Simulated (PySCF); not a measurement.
Al(H)3(OH2) (AlH5O), SMILES O.[AlH3] (of its parts, which are bonded in the computed structure), neutral, multiplicity 1. Atoms are numbered in the order given.

```xyz
7

Al    -0.7862    -0.0160     0.0000
H     -1.2454     1.5050     0.0000
H     -0.8815    -0.8365     1.3694
H     -0.8815    -0.8365    -1.3694
O      1.2474     0.1237     0.0000
H      1.6251    -0.3071     0.7802
H      1.6251    -0.3071    -0.7802
```

Geometry: TPSSh-D3(BJ)/def2-TZVP.

The numbers are results of r2SCAN/def2-TZVPD (PySCF), not measurements.

Mulliken values depend strongly on the basis, most of all with diffuse functions as here. Atomic charges (e):

```tsv
atom	Mulliken	IAO
Al1	0.37	0.53
H2	-0.19	-0.23
H3	-0.22	-0.25
H4	-0.22	-0.25
O5	-0.48	-0.61
H6	0.37	0.40
H7	0.37	0.40
```
